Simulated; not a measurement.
Reactions of `CS[SiH2][SiH2]N`.

Isolated molecules relaxed with PBE0-D4/def2-TZVP; ΔE leaves out vibrations. CCSD(T)/CBS adds triple-zeta CCSD(T) − MP2 to the extrapolated MP2 energy (def2 sets, frozen cores). This one scheme is used for every species. Functionals use def2-TZVPP. B3LYP here is the variant with VWN-RPA as its local correlation; programs differ in this. One conformer a species, not always the lowest.

```tsv
reaction	CCSD(T)/CBS(def2) (kJ/mol)
`CS[SiH2][SiH2]N` + `N[Si](O)(Cl)Cl` → `N[SiH2]O[Si](N)(Cl)Cl` + `CS[SiH3]`	-133
`CS[SiH2][SiH2]N` + CH₃OH → `CO[SiH2]SC` + `N[SiH3]`	-102
`CS[SiH2][SiH2]N` + CH₃NH₂ → `CN[SiH2]N` + `CS[SiH3]`	?
`CS[SiH2][SiH2]N` + `N[SiH](O)Cl` → `N[SiH2]O[SiH](N)Cl` + `CS[SiH3]`	-128
```

Q: Fill in the missing values. (Best estimate.)

A: the program gave: `CS[SiH2][SiH2]N` + CH₃NH₂ → `CN[SiH2]N` + `CS[SiH3]`: -63.6 kJ/mol.

Largest T1 diagnostic: 0.011, for `CS[SiH2][SiH2]N`.

Wall times of runs on species here: PBE0-D4/def2-TZVP vibrational analysis (7 runs), 15 s to 2.5 min each. They ran on 2 to 4 threads of various AMD EPYC and Arm Neoverse processors (where recorded), plus one NVIDIA H100 GPU for one of the runs. Some shared hosts and GPUs; development build.
